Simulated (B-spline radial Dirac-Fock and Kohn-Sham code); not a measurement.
# X-ray lines that fill the 3d5/2 vacancy in Cm³⁺

System: the Cm³⁺ ion, configuration [Rn] 5f7, inside a Watson sphere of charge -3 and radius 2.2 Å (a model of the Madelung potential; inside it an electron's potential energy is raised by 19.6 eV).

The computed values come from a B-spline atomic structure program: independent-particle radiative and Coulomb Auger rates from relativistic LDA hole-state orbitals, with Dirac-Fock energies.

```
 line  multipole  energy (eV)  width (meV)  share (%)
M5-N3         E1       2798.6         5.78       2.60
M5-N6         E1       3523.8         9.90       4.46
M5-N7         E1       3537.8          194       87.4
M5-O3         E1       3770.1         1.39      0.626
M5-P3         E1       3994.9        0.235      0.106
M5-O6         E1       4010.6        0.515      0.232
M5-O7         E1       4012.0         10.0       4.52
```

The listed lines hold 100.0 % of the radiative rate. The radiative width is 0.222 eV in the length form and 0.223 eV in the velocity form; the two differ because the transition energies are not eigenvalue differences of the potential that gave the orbitals.
